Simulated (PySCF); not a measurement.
Compound: C5H6FNO2 (charge -1 and doublet state).
Cartesian coordinates in Å at the GFN2-xTB level; atoms count from 1:
```
atom  x, y, z in Å
C1     2.3217    0.4509    0.0645
O2     1.5095    0.3778   -1.0935
C3     0.1811    0.0144   -0.8549
C4    -0.2354   -1.1843   -0.1690
F5    -0.1317   -2.4098   -0.8932
C6    -1.6275   -0.9266    0.3636
C7    -1.7170    0.5914    0.3536
O8    -2.6241    1.3042    0.8103
N9    -0.6336    1.0395   -0.3086
H10    3.3348    0.6940   -0.2638
H11    2.3211   -0.5097    0.5911
H12    1.9645    1.2269    0.7546
H13   -2.4194   -1.3549   -0.2755
H14   -1.7906   -1.3241    1.3756
H15   -0.4578    2.0183   -0.4769
```

The hyperfine couplings belong to this conformer and change with its torsions.

As a line formula: `COC1=C(F)C[C]([O-])N1` [radical] (charge -1).

Level of theory: UKS B3LYP, pcH-1 on C F H N O, non-relativistic, mean-field spin-orbit, GIAO in PySCF 2.14.0. Whether the extra electron is bound in the gas phase wasn't checked; a finite basis holds it in any case. The geometry wasn't refined by DFT: couplings that depend on bond lengths, twists or pyramidal angles can differ widely from those at the functional's own minimum, by a factor of two or more for some ions and for spin on atoms past the first row. No stability test was run, so a lower SCF solution isn't excluded.

(1) The isotropic 13C couplings are +123.0, +108.4, +24.8, +20.3, +4.1 MHz. Assign them to C1; C3; C4; C6; C7.

(2) Match the computed a_iso(17O) values -161.0, -4.9 MHz with the sites O2; O8.

(3) Match the computed a_iso(1H) values +50.5, +8.7, -4.4 MHz (means over equivalent nuclei) with the sites H10/H11/H12; H13/H14; H15.

## Answers

(1) 
| site | a_iso (MHz) | ρ(0) (bohr⁻³) | position | distance from C3 (Å) | spin population | largest \|T\| (MHz) |
| --- | --- | --- | --- | --- | --- | --- |
| C1 | +20.3 | +0.0181 | 2 bonds from C3 | 2.37 | +0.08 | 11.2 |
| C3 | +123.0 | +0.1094 | largest spin population | 0.00 | +0.43 | 86.5 |
| C4 | +108.4 | +0.0964 | a main spin site | 1.44 | +0.36 | 71.1 |
| C6 | +4.1 | +0.0037 | 1 bond from C4 | 2.38 | -0.03 | 2.2 |
| C7 | +24.8 | +0.0221 | 2 bonds from C3 | 2.32 | +0.06 | 10.6 |

(2) 
```
site  a_iso (MHz)  ρ(0) (bohr⁻³)         position  distance from C3 (Å)  spin population  largest |T| (MHz)
  O2       -161.0        +0.2655   1 bond from C3                  1.40            -0.01                2.7
  O8         -4.9        +0.0080  3 bonds from C3                  3.51            +0.04               14.1
```

(3) 
```json
{"site": "H10/H11/H12", "a_iso (MHz)": "-4.4", "ρ(0) (bohr⁻³)": "-0.0010", "position": "3 bonds from C3", "distance from C3 (Å)": "2.87", "bound to": "C1", "spin population there": "+0.08", "largest |T| (MHz)": "4.6"}
{"site": "H13/H14", "a_iso (MHz)": "+50.5", "ρ(0) (bohr⁻³)": "+0.0113", "position": "2 bonds from C4", "distance from C3 (Å)": "3.13", "bound to": "C6", "spin population there": "-0.03", "largest |T| (MHz)": "4.8"}
{"site": "H15", "a_iso (MHz)": "+8.7", "ρ(0) (bohr⁻³)": "+0.0019", "position": "2 bonds from C3", "distance from C3 (Å)": "2.14", "bound to": "N9", "spin population there": "-0.03", "largest |T| (MHz)": "5.1"}
```

ρ(0) is the spin density at the nucleus and T the dipolar tensor; entries for several nuclei are means. The largest Mulliken spin populations are on C3 (+0.43), C4 (+0.36), C1 (+0.08) and C7 (+0.06). Main spin sites, with 60 % or more of the largest population: C3, C4; positions count bonds from the nearest.

Means are taken over nuclei equivalent by connectivity, which assumes that they swap fast. The 1H value of +50.5 MHz is a mean of couplings from 39.3 to 61.8 MHz in this one geometry, not an average over conformers.

The SMILES `COC1=C(F)C[C]([O-])N1` draws the unpaired electron on C7, whose computed spin population is only +0.06.

The PySCF run behind this (15 atoms in its input) needed 67 s (wall time) on one thread of Arm Neoverse V2, with a peak memory of 0.98 GiB. The host was shared with other jobs, which can slow a run.
